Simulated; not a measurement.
Someone meant to run the program with SVWN5/6-31G* on CHO, doublet, at a GFN2-xTB geometry.

The program was given this input:
Input:
```yaml
crystal:
  periodic: [false, false, false]
  atoms:
    - {symbol: C, position_ang: [0.05077793, 0.58558918, 0.01134278]}
    - {symbol: O, position_ang: [0.06582174, -0.59411259, -0.01340927]}
    - {symbol: H, position_ang: [-0.83124157, 1.23936563, 0.03921745]}
basis:
  gaussian:
    orbitals: 6-31G*
hamiltonian:
  xc: {name: SVWN5}
total_charge: 1
magnetization: {spin_polarized: true, initial_magnetization: 1}
```

It wrote (shortened):

```
Error: a molecule whose nuclei and cores have a total charge of 15 cannot have a net charge of 1 together with 1 unpaired electrons
```

Question: What went wrong, and how is it mended?

Answer: The charge was typed as 1. The program stops before any SCF cycle: `Error: a molecule whose nuclei and cores have a total charge of 15 cannot have a net charge of 1 together with 1 unpaired electrons`. Mend: total_charge 0.
```diff
   xc: {name: SVWN5}
-total_charge: 1
 magnetization: {spin_polarized: true, initial_magnetization: 1}
```
The mended run converges to -112.94485 Eh.
